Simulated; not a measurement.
Polarisabilities and homonuclear dispersion coefficients (atomic units). Code: a radial shooting solver on a logarithmic mesh with Libxc functionals. Model: non-relativistic Kohn-Sham, LB94 model potential, spin-unpolarised, spherical densities, point nucleus. Response by self-consistent Sternheimer equations with the Hartree and adiabatic LDA kernel. For heavy and open-shell atoms this level of theory can miss by tens of per cent. "Uncoupled" leaves out the induced potential. Quadrupole and octupole values are given only where no p, d or f shell is open. The Sternheimer factor gamma scales a distant field gradient at the nucleus by 1 - gamma.

species,configuration,alpha1 (bohr^3),"alpha1, uncoupled",alpha2 (bohr^5),alpha3 (bohr^7),C6,C8,Sternheimer gamma,recommended alpha1
Tb3+,[Xe] 4f8,5.481,10.00,-,-,30.57,-,-,-
Ba+,[Xe] 6s1,93.97,136.9,-,-,915.0,-,-,-
C,[He] 2s2 2p2,11.97,16.83,-,-,46.93,-,-,11.3 +/- 0.4
Bi,[Hg] 6p3,49.29,80.22,-,-,587.7,-,-,48 +/- 4
Ta2+,[Xe] 4f14 5d3,10.92,15.93,-,-,63.26,-,-,-
Nb,[Kr] 4d4 5s1,73.98,128.1,-,-,746.2,-,-,98 +/- 8
Hs+,[Rn] 5f14 6d5 7s2,47.81,100.0,-,-,496.1,-,-,-
No,[Rn] 5f14 7s2,162.8,301.3,29990,86590,2476,331100,2520,110 +/- 6

Recommended values: Schwerdtfeger and Nagle, table of static dipole polarisabilities (2023 update), measured or computed.

Beside tabulated values, note that relativity, absent from the non-relativistic runs, is large for the heavy elements, and spin-unpolarised runs miss the spin-polarisation part of the exchange energy of open shells.

Time and hardware: 8 timed runs behind this took 0.27 to 2.2 s of wall time each (median 1.3 s), on one thread (processor not recorded).
